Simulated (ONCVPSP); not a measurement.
**Ho (Z = 67): what ONCVPSP 4.0.1 does with a changed input**

Command:

```bash
oncvpsp.x < Ho.dat > Ho.out
```

Input:

```
# ATOM AND REFERENCE CONFIGURATION
# atsym  z   nc   nv     iexc    psfile
  Ho 67.00    9    5        4      upf
#
#   n    l    f
    1    0    2.00
    2    0    2.00
    2    1    6.00
    3    0    2.00
    3    1    6.00
    3    2   10.00
    4    0    2.00
    4    1    6.00
    4    2   10.00
    4    3   10.00
    5    0    2.00
    5    1    6.00
    5    2    1.00
    6    0    2.00
#
# PSEUDOPOTENTIAL AND OPTIMIZATION
# lmax
    3
#
#   l,   rc,      ep,       ncon, nbas, qcut
    0    1.75    0.00    4   14    5.40
    1    1.45    0.00    4    8    6.60
    2    2.85    0.00    3    8    5.10
    3    0.95    0.00    3    8   19.10
#
# LOCAL POTENTIAL
# lloc, lpopt,  rc(5),   dvloc0
    4    5    0.75    4.00
#
# VANDERBILT-KLEINMAN-BYLANDER PROJECTORs
# l, nproj, debl
    0    3    1.20
    1    3    1.60
    2    2    1.70
    3    3    2.30
#
# MODEL CORE CHARGE
# icmod, fcfact, rcfact
    3    2.25    1.30
#
# LOG DERIVATIVE ANALYSIS
# epsh1, epsh2, depsh
   -3.00    5.00    0.02
#
# OUTPUT GRID
# rlmax, drl
    6.00    0.01
#
# TEST CONFIGURATIONS
# ncnf
    4
# nvcnf
#   n    l    f
    5
    4    3   11.00
    5    0    2.00
    5    1    6.00
    5    2    0.00
    6    0    2.00
#
    5
    4    3   11.00
    5    0    2.00
    5    1    6.00
    5    2    0.00
    6    0    1.00
#
    5
    4    3   11.00
    5    0    2.00
    5    1    6.00
    5    2    0.00
    6    0    0.00
#
    5
    4    3   12.00
    5    0    2.00
    5    1    6.00
    5    2    0.00
    6    0    0.00
#
```

This is an input that runs to its end, with one change: nbas of l = 0 set to 14. The unchanged file is no sound one. Note: ghosts flagged at negative energy: s at -245.6 eV, d at -29.8 eV; GHOST(+) flagged for p at 77.0 eV. A true bound ghost makes a file unfit for plane-wave use.

Question: How does the run end?

Answer: The program refuses the input: "test_data: must have ncon+2 <= nbas <= ncon+5, l= 0".

```
ONCVPSP  (Optimized Norm-Conservinng Vanderbilt PSeudopotential)
scalar-relativistic version 4.0.1

test_data: must have ncon+2 <= nbas <= ncon+5, l=   0
ERROR: test_data found   1 ERROR; stopping
```
